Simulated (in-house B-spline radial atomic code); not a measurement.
Configurations of Fm5+, with energies counted from [Rn] 5f9. Computed with a B-spline radial code for spherical atoms: Dirac-Hartree-Fock, average of configuration, Fermi nucleus of rms radius 5.88517 fm. Energies include first-order Breit, QED and recoil terms.

Occupations are held fixed; configurations that lie above the ionisation limit could autoionise.

```tsv
configuration	E - E(ref) (eV)	highest orbital	its <r> (bohr)
[Rn] 5f8 7s1	26.177	7s1/2	2.563
[Rn] 5f8 8p1	52.322	8p3/2	5.271
[Rn] 5f8 5g1	56.02	5g7/2	4.418
[Rn] 5f8 10s1	63.22	10s1/2	9.719
[Rn] 5f8 8g1	68.064	8g7/2	13.88
[Xe] 4f14 5d10 5f9 6s2 6p5 9s1	72.906	9s1/2	6.876
[Xe] 4f14 5d9 5f9 6s2 6p6 7g1	210.1	7g7/2	10.2
```

Problem. Order these further configurations by energy, lowest first.
A. [Rn] 5f8 8s1
B. [Xe] 4f14 5d10 5f9 6s2 6p5 6d1
C. [Rn] 5f8 8d1
D. [Rn] 5f8 9s1
E. [Rn] 5f8 9d1

Solution. B (37.26 eV), A (47.987 eV), C (57.678 eV), D (57.834 eV), E (63.163 eV).

Problem. How far above the reference does [Xe] 4f14 5d10 5f9 6s2 6p5 8g1 lie?

Solution. 83.069 eV; its least bound orbital is 8g7/2 with <r> = 13.9 bohr.

Problem. How far above the reference does [Xe] 4f14 5d10 5f9 5g1 6s2 6p5 lie?

Solution. 71.029 eV; its least bound orbital is 5g7/2 with <r> = 4.426 bohr.

Run times: 15 timed runs behind this took 1.4 to 2.1 s of wall time each (median 1.7 s), on one thread (processor not recorded).
